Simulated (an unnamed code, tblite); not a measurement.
Removing and adding an electron: Cu(NH3)(NCS) (CH₃CuN₂S). Charge 0, multiplicity 1. Geometry: PBE-D4/def2-SVP. The unnamed code, gas phase; energy differences of separate SCF runs; the oxidised species was run as a doublet alone; the reduced species was run as a doublet alone.

```csv
atom,x (Å),y (Å),z (Å)
Cu1,0.0137,-0.0573,-0.0190
N2,0.4727,-1.8329,-0.5996
H3,0.4811,-2.5118,0.1773
H4,1.4080,-1.8764,-1.0329
H5,-0.1889,-2.2020,-1.3001
N6,-0.4124,1.5915,0.5200
C7,-0.6967,2.7016,0.8838
S8,-1.0775,4.1873,1.3705
```

The xTB rows come from tblite.

```json
{"level": "GFN1-xTB", "−HOMO (eV)": "9.70", "vertical IE (eV)": "12.96", "−LUMO (eV)": "5.69", "vertical EA (eV)": "3.01", "HOMO–LUMO gap (eV)": "4.01", "IE − EA (eV)": "9.95", "remarks": "–"}
{"level": "GFN2-xTB", "−HOMO (eV)": "9.17", "vertical IE (eV)": "12.24", "−LUMO (eV)": "5.15", "vertical EA (eV)": "2.04", "HOMO–LUMO gap (eV)": "4.02", "IE − EA (eV)": "10.20", "remarks": "–"}
{"level": "PBE-D4/def2-TZVP", "−HOMO (eV)": "4.55", "vertical IE (eV)": "7.54", "−LUMO (eV)": "2.03", "vertical EA (eV)": "–", "HOMO–LUMO gap (eV)": "2.52", "IE − EA (eV)": "–", "remarks": "–"}
{"level": "PBE-D4/def2-TZVPD", "−HOMO (eV)": "4.69", "vertical IE (eV)": "–", "−LUMO (eV)": "2.23", "vertical EA (eV)": "0.44", "HOMO–LUMO gap (eV)": "2.46", "IE − EA (eV)": "–", "remarks": "HOMO above zero (-1 doublet)"}
```

Task: Estimate the rows for r2SCAN-D4/def2-TZVP, r2SCAN-D4/def2-TZVPD, PBE0-D4/def2-TZVP, PBE0-D4/def2-TZVPD.

Result: 
```csv
level,−HOMO (eV),vertical IE (eV),−LUMO (eV),vertical EA (eV),HOMO–LUMO gap (eV),IE − EA (eV),remarks
r2SCAN-D4/def2-TZVP,4.76,7.56,1.43,–,3.33,–,–
r2SCAN-D4/def2-TZVPD,4.86,–,1.62,0.37,3.23,–,HOMO above zero (-1 doublet)
PBE0-D4/def2-TZVP,5.62,7.68,1.21,–,4.42,–,–
PBE0-D4/def2-TZVPD,5.73,–,1.49,0.32,4.24,–,HOMO above zero (-1 doublet)
```

Relaxing the oxidised species (PBE-D4/def2-SVP) changes its energy by -0.01 eV at PBE0-D4/def2-TZVP, so the adiabatic ionisation energy to this nearest minimum is 7.67 eV. At PBE-D4/def2-TZVP that geometry lies 0.00 eV above the vertical one, so it gives no adiabatic value.  Relaxing the reduced species (PBE-D4/def2-SVPD) changes its energy by -0.02 eV at PBE-D4/def2-TZVPD, so the adiabatic electron affinity to this nearest minimum is 0.46 eV. At PBE0-D4/def2-TZVPD it is 0.33 eV. The highest occupied level of the relaxed charge -1 doublet lies above zero (up to 1.29 eV). By energy differences its removal costs 0.46 eV (each at its own geometry, to the charge 0 singlet, at PBE-D4/def2-TZVPD); the vertical value is larger still, so the positive level points to self-interaction error.     A HOMO above zero means that the electron is unbound at that level or that self-interaction error raises the level; the energy of removing that electron tells which. Raw xTB energy differences between charge states are shifted by several eV; the methods need an empirical correction for them.

Wall-clock times with 8 atoms in the input: PBE-D4/def2-TZVPD single point in the unnamed code (3 runs), 3.9 to 8.5 s each on 2 threads; r2SCAN-D4/def2-TZVPD single point in the unnamed code (2 runs), 7.5 to 15 s each on 2 threads; PBE0-D4/def2-TZVPD single point in the unnamed code (2 runs), 7 to 16 s each on 2 threads; PBE-D4/def2-TZVP single point in the unnamed code (2 runs), 3.2 to 21 s each on 2 threads; PBE0-D4/def2-TZVP single point in the unnamed code (3 runs), 7 to 40 s each on 2 threads; r2SCAN-D4/def2-TZVP single point in the unnamed code (2 runs), 5.5 to 70 s each on 2 threads. They ran on AMD EPYC 7R13. The hosts were shared, so the times are rough. The unnamed code was a development build.
